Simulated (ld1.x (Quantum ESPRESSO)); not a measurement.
# cerium (Ce): PAW pseudisation with LDA (PZ), scalar-relativistic reference atom.

```
Element                 : cerium (Ce)
Generator               : ld1.x (Quantum ESPRESSO) 7.5
Type                    : PAW
Functional              : LDA (PZ)
Relativity              : scalar-relativistic
Frozen core             : [Kr] 4d10 4f1
Valence charge          : 11
Reference configuration : 5s2 5p6 5d1 6s1.5 6p0.5
Partial waves           : 5s (bound): rcut 2.10, rcutus 2.35 bohr; 6s (bound): rcut 2.10, rcutus 2.35 bohr; 5p (bound): rcut 2.30, rcutus 2.45 bohr; 6p (bound): rcut 2.30, rcutus 2.45 bohr; 5d (bound): rcut 3.20, rcutus 4.35 bohr; 5d channel at 2.3 Ry: rcut 3.20, rcutus 4.35 bohr
Local potential         : all-electron potential smoothed inside 2.20 bohr (lloc = -1)
Core correction         : Bessel-smoothed model core inside 1.65 bohr
Augmentation charge     : PSQ, inside the norm-conserving radii
```

All-electron outer shells of the reference configuration (LDA (PZ), scalar-relativistic, ld1.x):

```csv
shell,level (eV),outermost node (bohr),outermost maximum (bohr)
4d,-111.02,0.31,0.66
5s,-41.30,0.75,1.37
5p,-23.87,0.81,1.53
4f,-6.19,–,0.71
6s,-4.22,1.81,3.68
5d,-3.65,0.92,2.18
6p,-1.69,2.15,4.84
```

(1) Does this generation succeed?

Answers

(1) No. ld1.x (Quantum ESPRESSO) 7.5 stopped with "new_paw_hamiltonian: negative rho": the spherical valence density built from the smooth waves and the augmentation charge turned negative at some radius.

The calculation behind this lasted 0.23 s of wall time on one thread (processor not recorded).
